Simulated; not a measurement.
Species: Cm2+. Configuration: [Rn] 5f7 7p1 (not the ground configuration). All-electron calculation, scalar-relativistic Kohn-Sham, SCAN, spin-polarised, spherical densities, finite nucleus; open shells are filled with parallel spins first (spin-orbit coupling, left out, can overturn this in heavy ions); meta-GGA in the generalised Kohn-Sham scheme; Fermi nuclear charge, rms radius 5.8153 fm. Program: a radial shooting solver on a logarithmic mesh with Libxc functionals.

Unscreened Slater integrals over Kohn-Sham orbitals (hartree). They are taken over the spin-up orbitals.

F0(7p,7p): 0.21579
F2(7p,7p): 0.12111
F0(7p,5f): 0.27531
F2(7p,5f): 0.050385
G2(7p,5f): 0.013305
G4(7p,5f): 0.011993
F0(7p,6p): 0.26755
F2(7p,6p): 0.069488
G0(7p,6p): 0.012180
G2(7p,6p): 0.017128
F0(7p,6s): 0.27288
G1(7p,6s): 0.022390
F0(5f,5f): 0.76381
F2(5f,5f): 0.37883
F4(5f,5f): 0.24681
F6(5f,5f): 0.18097
F0(5f,6p): 0.61154
F2(5f,6p): 0.27306
G2(5f,6p): 0.18167
G4(5f,6p): 0.13396
F0(5f,6s): 0.70254
G3(5f,6s): 0.22307
F0(6p,6p): 0.54346
F2(6p,6p): 0.29895
F0(6p,6s): 0.59331
G1(6p,6s): 0.36920
F0(6s,6s): 0.66789

Derived for the open shells (J is the average intra-shell exchange parameter used in DFT+U). 5f: F4/F2 = 0.652, F6/F2 = 0.478, J = (286 F2 + 195 F4 + 250 F6)/6435 = 0.03135 hartree. 7p: J = F2/5 = 0.02422 hartree.

Run time: the calculation behind this took 0.38 s of wall time on one thread (processor not recorded).
